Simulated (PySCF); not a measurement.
Work out the structure from these simulated measurements.

Elements present: C, Cl and H. Monoisotopic mass: 178.0316 u.

| Quantity | Value |
| --- | --- |
| Rotational structure | rotational constants A, B, C: 1.743, 0.453, 0.412 GHz [GFN2-xTB] |
| 13C NMR | chemical shifts (computed TMS as zero) by class: 152.1 (1 C), 144.6 (1 C), 136.1 (1 C), 118.7 (1 C), 92.6 (1 C), 42.0 (1 C), 24.0 (1 C), 12.6 (1 C) ppm [GIAO PBE0/pcSseg-1] |
| 1H NMR | chemical shifts (computed TMS as zero) by class: 6.23 (1 H), 5.63 (1 H), 5.13 (1 H), 5.13 (1 H), 2.87 (2 H), 2.16 (3 H), 1.78 (3 H) ppm [GIAO PBE0/pcSseg-1] |
| NMR, other nuclei | isotropic shieldings of nuclei other than C and H, by class: 659 (2 Cl) ppm [GIAO PBE0/pcSseg-1] |
| Dipole | 2.27 D [PBE0/pcSseg-1] |

Electronic properties: PySCF, gas phase, density fitting. Levels stand in brackets. Isolated species at its GFN2-xTB geometry (one conformer only). GFN2-xTB frequencies show an imaginary mode (25i cm⁻¹), so this geometry is no minimum at that level. Each NMR value is the plain mean over a class of atoms that symmetry, rotation or inversion makes alike.

**Question.** Which formula fits the mass and the elements?

**Answer.** C8H12Cl2 (calculated 178.0316). No other formula that holds each of these elements comes within 0.0003 u with a fitting electron parity and a possible valence count.

**Question.** What is the compound? Reason from the data.

**Answer.** Numbering: `[CH2:1]=[C:2]([CH3:3])[CH2:4]/[CH:5]=[C:6](\[CH3:7])[CH:8]([Cl:9])[Cl:10]`. Its formula, C8H12Cl2, gives 2 degrees of unsaturation: 0 rings and 2 π bonds in the structure found. 8 carbons fall into 8 classes; from least to most shielded: fully substituted alkene carbon [C2] (152.1 ppm), fully substituted alkene carbon [C6] (144.6 ppm), alkene CH carbon [C5] (136.1 ppm), terminal =CH2 carbon [C1] (118.7 ppm), CHCl2 carbon [C8] (92.6 ppm), allylic carbon [C4] (42.0 ppm), allylic carbon [C3] (24.0 ppm), allylic carbon [C7] (12.6 ppm). Hydrogen classes from least to most shielded: 1 H on a CHCl2 carbon, C8 (6.23 ppm), 1 H on an alkene CH carbon, C5 (5.63 ppm), 1 H on a terminal =CH2 carbon, C1 (5.13 ppm), 1 H on a terminal =CH2 carbon, C1 (5.13 ppm), 2 H on an allylic carbon, C4 (2.87 ppm), 3 H on an allylic carbon, C7 (2.16 ppm), 3 H on an allylic carbon, C3 (1.78 ppm). The other shieldings belong to: 659 ppm, alkyl chlorine [Cl9/Cl10]. The optimised geometry has point group C1 and is an asymmetric top. Structure: `C=C(C)C/C=C(\C)C(Cl)Cl`. Computed isomers that give other values at the same levels: `C=CCC/C=C(/C)C(Cl)Cl` (13C chemical shifts (computed TMS as zero) by class: 146.9 (1 C), 144.0 (1 C), 136.5 (1 C), 122.2 (1 C), 83.5 (1 C), 41.1 (1 C), 33.1 (1 C), 20.0 (1 C) ppm); `C/C(=C/CC1CC1)C(Cl)Cl` (13C chemical shifts (computed TMS as zero) by class: 141.9 (1 C), 137.9 (1 C), 83.8 (1 C), 37.6 (1 C), 20.1 (1 C), 14.7 (1 C), 7.0 (2 C) ppm); `C[C@@H]1CCCC(=C(Cl)Cl)C1` (13C chemical shifts (computed TMS as zero) by class: 145.8 (1 C), 129.7 (1 C), 43.9 (1 C), 38.8 (1 C), 38.4 (1 C), 36.1 (1 C), 31.2 (1 C), 24.8 (1 C) ppm). The assignments are read from this structure; whether some other isomer fits the data as well wasn't checked. NMR values of atoms bound to several Cl lack the spin–orbit term that these neighbours bring.

Conformer computed: `[CH2:1]=[C:2]([CH3:3])[CH2:4]/[CH:5]=[C:6](\[CH3:7])[CH:8]([Cl:9])[Cl:10]`: C1–C2–C4–C5 -106°, C2–C4–C5–C6 -110°, C5–C6–C8–Cl9 -117°.

Run times: 4 timed runs behind this (PBE0/pcSseg-1 NMR shielding; inputs of 22 atoms) needed 60 to 89 s of wall time each, on one thread of Intel Xeon or Intel Xeon Platinum 8581C. The hosts were shared with other jobs, which can slow a run.
